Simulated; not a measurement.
`N=CC1CO1` + HI → `IC1CO1` + `C=N`  (substitution at a C–C bond)

Computed with an electronic-structure code on PBE0-D4/def2-TZVP structures; ΔE is electronic, products minus reactants. CCSD(T)/CBS is the MP2 limit (def2-TZVPP, def2-QZVPP) plus CCSD(T) − MP2 in def2-TZVPP, frozen cores. This one scheme is used for every species. DFT in def2-TZVPP. B3LYP here is the variant with VWN-RPA as its local correlation; programs differ in this. Elements past krypton have def2 core potentials. For I outer-core shells are correlated without core-valence functions, which leaves a few kJ/mol of doubt a bond. One conformer a species, not always the lowest.

CCSD(T)/CBS gives +0.40 eV.

(1) Another level gave +0.44 eV. Which?
A. revPBE/def2-TZVPP
B. BHLYP/def2-TZVPP
C. HF/def2-TZVPP
D. B3LYP/def2-TZVPP

Largest T1 diagnostic among the species: 0.012.

## Answers

(1) D. B3LYP 0.44, BHLYP 0.52, revPBE 0.37, HF/def2-TZVPP 0.57 eV.

From r2SCAN to r2SCAN0 (25 % exact exchange), in def2-TZVPP and without D4, ΔE moves by +0.05 eV. In def2-TZVPP, CCSD(T) changes the Hartree–Fock value by −0.12 eV (the triples alone add −0.03 eV) and MP2 changes it by −0.15 eV.

CCSD(T)/CBS has its own doubt, a few kJ/mol and more with outer-core shells, so smaller differences from it don't rank the levels.

Wall times of runs on species here (2 to 10 atoms): PBE0-D4/def2-TZVPP single point (4 runs), 0.35 to 3.4 s each; PBE0-D4/def2-TZVP vibrational analysis (4 runs), 3.6 s to 2 min each. They ran on 2 threads of AMD EPYC 9B45 or Arm Neoverse V1 (where recorded). Some hosts were shared with other jobs. The program was a development build.
